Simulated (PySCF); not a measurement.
## $^{29}$Si chemical shifts

Method: shielding tensors at PBE0/pcSseg-1 (GIAO), GFN2-xTB structure, in PySCF 2.14 (one computed conformer, no relativistic terms, averaged over atoms made equivalent by symmetry, fast rotation or ring inversion, in vacuum).

Shieldings were converted by a linear fit to measured shifts: $^{29}$Si (scatter 8.9 ppm rms, 25.8 ppm with the 6 outliers that the fit left out vs TMS, solution or neat liquid). Occasional misses reach two or three times the rms, and more in compound classes unlike the fitted ones.

**Question.** Give the $^{29}$Si shifts of `[SiH3][SiH2]c1cccs1`, `CCN[Si@@H](NC)C(F)(F)F`, `C[C@H](CC(F)(F)F)[SiH](N)N`, `S[SiH2][SiH2]c1cccnc1`, `C=C(C=O)[SiH2]c1ccco1`.

**Answer.** 
```csv
compound,environment,δ (ppm)
[SiH3:1][SiH2:2][c:3]1[cH:4][cH:5][cH:6][s:7]1,"Si2: silicon bonded to C, Si, 2 H",-73.1
[SiH3:1][SiH2:2][c:3]1[cH:4][cH:5][cH:6][s:7]1,"Si1: silicon bonded to Si, 3 H",-100.9
CCN[Si@@H](NC)C(F)(F)F,"silicon bonded to C, 2 N, H",-40.3
C[C@H](CC(F)(F)F)[SiH](N)N,"silicon bonded to C, 2 N, H",-18.2
[SH:1][SiH2:2][SiH2:3][c:4]1[cH:5][cH:6][cH:7][n:8][cH:9]1,"Si2: silicon bonded to S, Si, 2 H",-55.7
[SH:1][SiH2:2][SiH2:3][c:4]1[cH:5][cH:6][cH:7][n:8][cH:9]1,"Si3: silicon bonded to C, Si, 2 H",-68.1
C=C(C=O)[SiH2]c1ccco1,"silicon bonded to 2 C, 2 H",-60.5
```

**Question.** Order these by $^{29}$Si shift, lowest first.
A. CC(C)(N[SiH2]N)C(F)(F)F
B. C[C@@H]1[SiH2]C(=O)[C@H]1C#CC=O
C. NCC[SiH2]NCC(F)(F)F
D. C=CC(=O)C1=CC(=O)[SiH2]C1

**Answer.** D (-65.8 ppm, silicon bonded to 2 C, 2 H, in a 5-membered ring), A (-39.5 ppm, silicon bonded to 2 N, 2 H), C (-31.3 ppm, silicon bonded to C, N, 2 H), B (-16.9 ppm, silicon bonded to 2 C, 2 H, in a 4-membered ring).

Timing: 9 timed runs behind this (PBE0/pcSseg-1 NMR shielding; inputs of 15 to 21 atoms) took 25 to 96 s of wall time each (median 76 s), on one thread of various Arm Neoverse and Intel Xeon processors. The hosts were shared with other jobs, which can slow a run.
